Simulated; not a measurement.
Neutral palladium, configuration [Kr] 4d10 (the NIST ground configuration).

Method: Dirac Kohn-Sham, HCTH/407, spin-unpolarised, spherical densities, point nucleus; computed with a radial shooting solver on a logarithmic mesh with Libxc functionals.

Energy parts (eV):
| part | energy |
|---|---|
| total | -137423.303 |
| kinetic | 143522.487 |
| electron-nucleus | -333115.490 |
| Hartree | 56189.647 |
| exchange-correlation | -4019.947 |

Orbitals (lengths in bohr, moments of r in powers of bohr; <r^-3> diverges for s and p1/2; r(max) is where P^2 peaks; r(90%) holds 90 % of the orbital's charge):
orbital,occ.,eigenvalue (eV),<r^-3>,<r^4>,r(max),r(90%)
1s1/2,2,-24144.62,-,4.891e-06,0.02066,0.0572
2s1/2,2,-3529.415,-,0.0008736,0.1170,0.214
2p1/2,2,-3275.789,-,0.0005704,0.09049,0.192
2p3/2,4,-3116.375,3253,0.0006534,0.09466,0.198
3s1/2,2,-637.2732,-,0.04146,0.3419,0.558
3p1/2,2,-536.8819,-,0.04130,0.3283,0.559
3p3/2,4,-509.0130,577.9,0.04607,0.3380,0.574
3d3/2,4,-330.9864,88.23,0.04253,0.2801,0.562
3d5/2,6,-325.4090,83.28,0.04404,0.2829,0.567
4s1/2,2,-85.6038,-,1.565,0.8516,1.38
4p1/2,2,-54.5926,-,2.290,0.8931,1.51
4p3/2,4,-50.1590,91.79,2.605,0.9180,1.56
4d3/2,4,-4.5049,7.296,25.59,1.086,2.58
4d5/2,6,-4.0612,6.721,29.29,1.099,2.66

The highest occupied level is 4d5/2 at -4.061 eV. The density falls to 0.001 e/bohr^3 at r = 4.07 bohr. Summed over all electrons, <r^2> = 44.52 bohr^2, which gives a Langevin (diamagnetic) susceptibility term of -35.3 x 10^-6 cm^3/mol.

The calculation behind this took 0.14 s on one thread (processor not recorded).
